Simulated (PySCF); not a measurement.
Results of a calculation; reference values are marked as such.
# CH8GeNSi

CH8GeNSi is a small molecule (built as: Si site whose three back bonds go to CH3, GeH3, NH2), neutral, doublet. The structure, one conformer, was relaxed in the gas phase by PBE0-D3(BJ)/def2-SVP. No frequency run checks that it is a minimum.

SMILES: C[Si](N)[GeH3]

```
atom   x (Å)   y (Å)   z (Å)
 Si1  -0.297  -0.118   0.694
  C2  -1.510  -0.888  -0.533
 Ge3   1.968  -0.348  -0.040
  N4  -0.654   1.587   0.755
  H5  -2.549  -0.780  -0.182
  H6  -1.426  -0.404  -1.520
  H7  -1.308  -1.963  -0.653
  H8   2.431  -1.814   0.093
  H9   2.900   0.515   0.837
 H10   2.185   0.084  -1.510
 H11  -0.083   2.201   1.327
 H12  -1.619   1.901   0.750
```

EPR values by unrestricted B3LYP, IGLO-III on C N Si, def2-TZVP-core on Ge, pcH-1 on H (-core: s and p functions uncontracted, three tight s functions added).

Predict g and the largest hyperfine couplings. Where does the spin sit?

g = 2.0010, 2.0024, 2.0041. The spin sits on Si1 (76 %, bonded to 1 C + 1 Ge + 1 N) by Mulliken populations.
```csv
atom,isotope,isotropic (MHz),"dipolar, principal values (MHz)"
Si1,29Si,-488.7,"-131.0, 64.5, 66.5"
H10,1H,70.2,"-1.9, -0.6, 2.5"
Ge3,73Ge,-57.6,"-8.5, 3.5, 5.0"
H6,1H,47.0,"-3.5, 0.0, 3.5"
C2,13C,34.1,"-4.2, -3.6, 7.8"
H12,1H,-10.9,"-9.9, -2.5, 12.3"
```

How do the isotropic couplings move with BHandHLYP?

Si1 -488.7 to -519.8 MHz, H10 70.2 to 68.7 MHz, Ge3 -57.6 to -56.2 MHz, H6 47.0 to 47.4 MHz.

Hyperfine couplings lack scalar relativity, which matters from Cu on.

Time and hardware: of two timed runs behind this (inputs of 12 atoms), the shorter took 2.2 min of wall time and the longer 2.5 min, on one thread of Arm Neoverse V1. The hosts were shared with other jobs.
